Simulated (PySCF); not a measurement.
## [Gd(C4H4)H2]−: one run

[Gd(C4H4)H2]− (singlet in the valence; each metal's 4f electrons, 7 of them, lie in its core potential, out of spins and levels). PySCF 2.14.0, RKS PBE0, Gd lcecp-1-SVP with ECP53, C def2-SVP, H def2-SVP; non-relativistic Hamiltonian with scalar-relativistic core potentials where named; density fitting; no spin-orbit coupling. The geometry is an unrelaxed template.

```python
mol = gto.M(atom='''
Gd     0.00000     0.00000     0.00000
C      0.72830     0.72830     2.37910
C     -0.72830     0.72830     2.37910
C     -0.72830    -0.72830     2.37910
C      0.72830    -0.72830     2.37910
H      1.49910     1.49910     2.42910
H     -1.49910     1.49910     2.42910
H     -1.49910    -1.49910     2.42910
H      1.49910    -1.49910     2.42910
H      1.64990     0.00000    -1.47410
H     -1.64990     0.00000    -1.47410''',
    basis={'Gd': 'lcecp-1-SVP', 'C': 'def2-SVP', 'H': 'def2-SVP'},
    ecp={'Gd': 'lcecp-1-SVP'},
    charge=-1, spin=0)
mf = dft.RKS(mol, xc='PBE0')
mf.grids.atom_grid = (50, 194)  # f atoms: unpruned, at least (60, 302)
mf = mf.density_fit()  # fitting sets: Gd AutoAux, C def2-universal-JKFIT, H def2-universal-JKFIT
mf.conv_tol = 1e-08; mf.max_cycle = 55
mf.kernel(dm0)  # dm0: free metal ions and neutral atoms
```

Run from Python with OMP_NUM_THREADS=2; the lines above give its settings. Where DIIS fails, smearing, a level shift and second-order steps follow.
It took 4.7 s on 2 threads of Arm Neoverse V1 (shared host), peak memory 0.72 GiB.

Where do the frontier levels lie, over both spins?

HOMO -0.46 eV, LUMO 2.80 eV. The 4f levels lie in the core potential and are missing.

What does the SCF print?


```
init E= -197.488323555266
cycle= 1 E= -186.324050873238  delta_E= 11.2  |g|= 3.58  |ddm|= 6.47
cycle= 2 E= -145.497210565536  delta_E= 40.8  |g|= 9.05  |ddm|= 15.5
cycle= 3 E= -188.952352409007  delta_E= -43.5  |g|= 2.02  |ddm|= 14.6
cycle= 4 E= -191.278389943098  delta_E= -2.33  |g|= 0.838  |ddm|= 5.64
...
cycle= 11 E= -191.533440838486  delta_E= -6.4e-08  |g|= 9.94e-05  |ddm|= 0.00119
cycle= 12 E= -191.533440843399  delta_E= -4.91e-09  |g|= 1.07e-05  |ddm|= 0.000208
Extra cycle  E= -191.533440843469  delta_E= -6.96e-11  |g|= 1.34e-05  |ddm|= 5.69e-05
converged SCF energy = -191.533440843469
```

What are the Mulliken charges and spins?


| atom | charge (e) | spin (e) |
| --- | --- | --- |
| Gd1 | 0.385 | 0.000 |
| C2 | -0.181 | 0.000 |
| C3 | -0.181 | 0.000 |
| C4 | -0.181 | 0.000 |
| C5 | -0.181 | 0.000 |
| H6 | -0.018 | 0.000 |
| H7 | -0.018 | 0.000 |
| H8 | -0.018 | 0.000 |
| H9 | -0.018 | 0.000 |
| H10 | -0.295 | 0.000 |
| H11 | -0.295 | 0.000 |
The spin of the 4f electrons in the core isn't counted.

An lcecp potential fixes the number of 4f electrons, so in runs with it no electron can move into or out of that shell.
